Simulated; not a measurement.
`CC[O][InH][Cl]` + H₂ → `CC[O][InH2]` + HCl at 400 K and 1 bar (hydrogenolysis of the In–Cl bond).

Isolated molecules relaxed with PBE0-D4/def2-TZVP; ΔE leaves out vibrations. CCSD(T)/CBS is the MP2 limit (def2-TZVPP, def2-QZVPP) plus CCSD(T) − MP2 in def2-TZVPP, frozen cores. This one scheme is used for every species. Elements past krypton have def2 core potentials. For In outer-core shells are correlated without core-valence functions, which leaves a few kJ/mol of doubt a bond. One conformer a species, not always the lowest.

```
         species  CCSD(T)/CBS energy (Eh)  H − E (kJ/mol)  S (J/(mol·K))
`CC[O][InH][Cl]`               -804.53375           237.8          418.7
              H₂                 -1.17544            38.0          139.0
   `CC[O][InH2]`               -345.28422           245.7          384.5
             HCl               -460.38127            29.6          195.4
```

H − E and S are ideal-gas, rigid-rotor, harmonic terms from PBE0-D4/def2-TZVP, for one conformer and one mirror image of each species. For small species the MP2-based limit differs from directly extrapolated CCSD(T) by up to some mEh (0.8 for H₂); such offsets cancel only in part. 1 Eh = 2625.50 kJ/mol, R = 8.31446 J/(mol·K).

Problem. By hand: ΔE, ΔH, ΔS and ΔG.

Solution. ΔE = (-345.28422) + (-460.38127) − (-804.53375) − (-1.17544) = 0.04370 Eh = 114.7 kJ/mol. Δ(H − E) = 245.7 + 29.6 − 237.8 − 38.0 = -0.5, so ΔH = 114.2 kJ/mol. ΔS = 384.5 + 195.4 − 418.7 − 139.0 = 22.2 J/(mol·K). ΔG = 114.2 − 400 × (22.2)/1000 = 105.3 kJ/mol.

Problem. By hand: the equilibrium constant, and the temperature at which ΔG would vanish if ΔH and ΔS stayed fixed.

Solution. log₁₀ K = −ΔG/(RT ln 10) = -13.8. ΔG = 0 at ΔH/ΔS = 5144 K, far beyond where these terms or the molecules hold.

ΔH outweighs TΔS. A doubt of 5 kJ/mol in ΔE shifts log₁₀ K by 0.7 here. Other conformers and mirror images would add mixing entropy, several J/(mol·K) or more a flexible species. Modes under 60 cm⁻¹, often nearly free rotors, make the harmonic entropy too high. These are equilibria of isolated gas molecules and say nothing of rates. Largest T1 diagnostic: 0.016 (customary marks: 0.02 for closed shells, 0.045 for open ones).

Wall-clock times of runs on species here (2 to 11 atoms): CCSD(T)/def2-QZVPP single point (2 runs), 0.15 to 0.95 s each on 2 threads; MP2/def2-QZVPP single point (2 runs), 11 to 18 s each on 2 to 4 threads, plus one NVIDIA H100 GPU for one of the runs; PBE0-D4/def2-TZVP relaxation (4 runs), 0.15 to 30 s each on 2 to 4 threads; PBE0-D4/def2-TZVP vibrational analysis (4 runs), 0.15 s to 5.3 min each on 2 to 4 threads. The processor was Intel Xeon 6975P-C (where recorded). Some hosts and some GPUs were shared with other jobs. The program was a development build.
